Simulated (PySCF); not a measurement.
C₃H₅FN₂Si.
InChI=1S/C3H5FN2Si/c4-3-1-5-2-6(3)7/h1-2H,7H3

The calculation used PBE0-D3(BJ)/def2-SVP geometry optimisation, gas phase in PySCF 2.14.0.

Take the most abundant isotopes and a rigid rotor. 

**Question.** What are A, B and C (MHz)?

**Answer.** Ia = 139.27, Ib = 245.86, Ic = 379.11 u·Å²; 505379 MHz·u·Å²/I gives A = 3629, B = 2056, C = 1333 MHz.

**Question.** What kind of rotor is it?

**Answer.** An asymmetric top: κ = (2 × 2056 − 3629 − 1333)/(3629 − 1333) = -0.37.

**Question.** What does the inertial defect say?

**Answer.** Not planar: Δ = Ic − Ia − Ib = -6.02 u·Å². For a rigid frame Δ = −2 Σ m c², so Σ m c² = 3.01 u·Å² lies off the ab plane, practically all of it from hydrogen. The atom farthest from that plane is 1.23 Å away.

**Question.** Give the coordinates in the principal-axis frame, origin at the centre of mass.

**Answer.** The sense of each axis is arbitrary; atoms in the order of the calculation.
```
atom  mass (u)   a (Å)   b (Å)   c (Å)
  F1    18.998  -0.097   1.952  -0.001
  C2    12.000  -0.601   0.732   0.000
  C3    12.000  -1.886   0.273   0.002
  N4    14.003  -1.855  -1.100   0.001
  C5    12.000  -0.598  -1.438  -0.002
  N6    14.003   0.249  -0.344  -0.002
 Si7    27.977   2.033  -0.323   0.001
  H8     1.008  -2.810   0.848   0.004
  H9     1.008  -0.209  -2.457  -0.004
 H10     1.008   2.422  -1.757  -0.015
 H11     1.008   2.519   0.356   1.232
 H12     1.008   2.521   0.387  -1.211
```

**Question.** List the rotational levels J(Ka,Kc) to J = 2 (cm⁻¹).

**Answer.** Above 0(0,0):
J = 1: 1(0,1) 0.1130, 1(1,1) 0.1655, 1(1,0) 0.1896
J = 2: 2(0,2) 0.3325, 2(1,2) 0.3675, 2(1,1) 0.4398, 2(2,1) 0.5972, 2(2,0) 0.6038
Those of J = 1 are B + C, A + C and A + B.

**Question.** Which lines would a microwave search look for?

**Answer.** The dipole components are |μa| = 3.16 D, |μb| = 0.06 D, |μc| = 0.00 D; the mirror of this Cs structure is the ab plane, so μc vanishes by symmetry and there are no c-type lines. Intensities carry the squares of the components, which stand as 1.00 : 0.00 (a : b). Some lines, for components of 0.1 D or more:

```tsv
type	branch	J(Ka,Kc)	MHz	lower level (cm⁻¹)
a	Q	3(2,1) ← 3(2,2)	906	0.936
a	Q	2(1,1) ← 2(1,2)	2167	0.367
a	Q	4(2,2) ← 4(2,3)	2348	1.383
a	R	1(0,1) ← 0(0,0)	3389	0.000
a	Q	3(1,2) ← 3(1,3)	4300	0.667
a	R	2(0,2) ← 1(0,1)	6580	0.113
a	R	3(1,3) ← 2(1,2)	8972	0.367
a	R	3(0,3) ← 2(0,2)	9457	0.333
a	R	3(2,2) ← 2(2,1)	10166	0.597
a	R	3(2,1) ← 2(2,0)	10874	0.604
a	R	3(1,2) ← 2(1,1)	11104	0.440
a	R	4(1,4) ← 3(1,3)	11798	0.667
a	R	4(0,4) ← 3(0,3)	12107	0.648
a	R	4(2,3) ← 3(2,2)	13398	0.936
a	R	4(3,1) ← 3(3,0)	14066	1.264
a	R	4(1,3) ← 3(1,2)	14488	0.810
a	R	4(2,2) ← 3(2,1)	14840	0.967
```

**Question.** Estimate the classical rotational partition function at 10 K, 200 K and 500 K.

**Answer.** Point group Cs, symmetry number σ = 1; q = (√π/σ)·√((kT/h)³/(ABC)), k/h = 20836.6 MHz/K: 1690 at 10 K, 151000 at 200 K, 598000 at 500 K.

PBE0-D3(BJ)/def2-SVP frequencies: not computed here. Constants of a rigid frame at the computed geometry: no zero-point averaging, no centrifugal distortion. A rigid rotor knows nothing of internal rotation, which can split or shift real lines. Quadrupole hyperfine structure (14N) is left out.

Time: 63 s; peak memory 0.49 GiB. Hardware: one thread, Arm Neoverse N1 (aarch64), on a shared host. These figures are those of the optimisation.
